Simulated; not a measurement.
Species: La4+. Configuration: [Kr] 4d9.5 5s2 5p5 4f0.5 (fractional occupations, a model configuration).

All-electron calculation, scalar-relativistic Kohn-Sham, LDA (Slater exchange, VWN5 correlation), spin-polarised, spherical densities, finite nucleus; open shells are filled with parallel spins first (spin-orbit coupling, left out, can overturn this in heavy ions); Fermi nuclear charge, rms radius 4.855 fm. Program: a radial shooting solver on a logarithmic mesh with Libxc functionals.

Energy parts (eV):
| part | energy |
|---|---|
| total | -230793.04 |
| kinetic | 244052.47 |
| electron-nucleus | -556595.02 |
| Hartree | 87065.65 |
| exchange-correlation | -5316.13 |

Orbitals (lengths in bohr, moments of r in powers of bohr; <r^-3> diverges for s and p1/2):
\begin{tabular}{lrrrr}
orbital & occ. & eigenvalue (eV) & <r^-3> & <r> \\ \hline
1s up & 1 & -38750.34 & - & 0.02509 \\
1s down & 1 & -38750.25 & - & 0.02509 \\
2s up & 1 & -6205.395 & - & 0.1075 \\
2s down & 1 & -6205.128 & - & 0.1075 \\
2p up & 3 & -5569.376 & 7480 & 0.09427 \\
2p down & 3 & -5569.133 & 7480 & 0.09427 \\
3s up & 1 & -1358.673 & - & 0.2855 \\
3s down & 1 & -1358.326 & - & 0.2855 \\
3p up & 3 & -1155.504 & 1484 & 0.2834 \\
3p down & 3 & -1155.141 & 1484 & 0.2834 \\
3d up & 5 & -862.8026 & 204.0 & 0.2600 \\
3d down & 5 & -862.4237 & 204.0 & 0.2599 \\
4s up & 1 & -305.7919 & - & 0.6536 \\
4s down & 1 & -304.6979 & - & 0.6535 \\
4p up & 3 & -239.5191 & 320.3 & 0.6920 \\
4p down & 3 & -238.4198 & 320.4 & 0.6919 \\
4d up & 5 & -143.5062 & 36.07 & 0.7640 \\
4d down & 4.5 & -142.3917 & 36.09 & 0.7638 \\
4f up & 0.5 & -42.8956 & 4.139 & 1.047 \\
4f down & 0 & -41.7764 & 4.142 & 1.049 \\
5s up & 1 & -75.7453 & - & 1.505 \\
5s down & 1 & -74.5961 & - & 1.509 \\
5p up & 3 & -58.0236 & 54.58 & 1.695 \\
5p down & 2 & -56.9611 & 53.99 & 1.703 \\
\end{tabular}

The highest occupied level is 4f up at -42.896 eV. The spin density at the nucleus is -0.9977 e/bohr^3 (1s -0.4054, 2s -0.5003, 3s -0.7095, 4s -0.1065, 5s 0.7241). The density falls to 0.001 e/bohr^3 at r = 3.34 bohr.

Run time: the run behind this needed 0.26 s of wall time on one thread (processor not recorded).
